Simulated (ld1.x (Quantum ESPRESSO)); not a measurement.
## Cs (Z = 55): PAW pseudisation with LDA (PZ), scalar-relativistic reference atom.

ld1.x (Quantum ESPRESSO) 7.5 was run on this input:

```
&input
   title='Cs', zed=55., rel=1, dft='PZ', iswitch=3,
   config='[Xe] 5d0 6s1 6p0',
   nld=3, rlderiv=5.20, eminld=-2.0, emaxld=5.0, deld=0.02
 /
 &inputp
   pseudotype=3, lpaw=.true., tm=.true., lloc=-1, rcloc=3.45,
   nlcc=.true., new_core_ps=.true., rcore=2.70,
   which_augfun='PSQ', rmatch_augfun_nc=.true.,
   file_pseudopw='Cs.UPF', file_wfcaegen='ae.wfc', file_wfcncgen='nc.wfc', file_beta='beta', file_chi='chi', file_wfcusgen='us.wfc'
 /
6
6S  1  0   1.00   0.00  3.45  4.80  0.0
6S  1  0   0.00   3.45  3.45  4.80  0.0
6P  2  1   0.00   0.00  4.25  4.50  0.0
6P  2  1   0.00   0.40  4.25  4.50  0.0
5D  3  2   0.00   0.00  3.70  4.45  0.0
5D  3  2   0.00   0.70  3.70  4.45  0.0
 &test
   configts(1)='5d0 6s1 6p0'
 /
```

Command:

```bash
ld1.x < Cs.in > Cs.out
```

The program printed (shortened: banner, matrices, multipoles, cross overlaps and the repeated all-electron block are left out):

```
[... start of the log left out ...]
     s(5D/5D) =  1.000000  <r> =   5.7582  <r2> =   42.6478  r(max) =   3.4648
     s(6S/6S) =  1.000000  <r> =   5.5395  <r2> =   34.9818  r(max) =   4.6770
     s(6P/6P) =  1.000000  <r> =   7.8264  <r2> =   70.0796  r(max) =   6.5546

     ------------------------ End of All-electron run ------------------------

     --------------------- Generating PAW atomic setup --------------------

      Generating local potential from pseudized AE potential:
      Matching radius rcloc =   3.4500

      Local pseudo, rcloc= 3.465 Estimated cut-off energy=     2.06 Ry

      Computing core charge for nlcc:

       r > 2.73 : true rho core
      Core charge pseudized with two Bessel functions
      Integrated core pseudo-charge :  10.85
      Wfc-us  6S rcutus= 4.795  Estimated cut-off energy=     5.38 Ry
      Wfc-us  6S rcutus= 4.795  Estimated cut-off energy=     3.63 Ry
      Wfc-us  6P rcutus= 4.449  Estimated cut-off energy=     8.45 Ry
      Wfc-us  6P rcutus= 4.449  Estimated cut-off energy=     3.99 Ry
      Wfc-us  5D rcutus= 4.449  Estimated cut-off energy=     5.65 Ry
      Wfc-us  5D rcutus= 4.449  Estimated cut-off energy=    10.73 Ry

     Required augmentation: PSQ   radius:    4.800000

     Q pseudized with Bessel functions
     Expected ecutrho=      36.7913 due to l1=  2   l2=  2

 %%%%%%%%%%%%%%%%%%%%%%%%%%%%%%%%%%%%%%%%%%%%%%%%%%%%%%%%%%%%%%%%%%%%%%%%%%%%%%
     Error in routine new_paw_hamiltonian (1):
     negative rho
 %%%%%%%%%%%%%%%%%%%%%%%%%%%%%%%%%%%%%%%%%%%%%%%%%%%%%%%%%%%%%%%%%%%%%%%%%%%%%%

     stopping ...
```

The run stopped because the spherical valence density built from the smooth waves and the augmentation charge turned negative at some radius.

The run took about 0.71 s on one core of a shared server CPU.
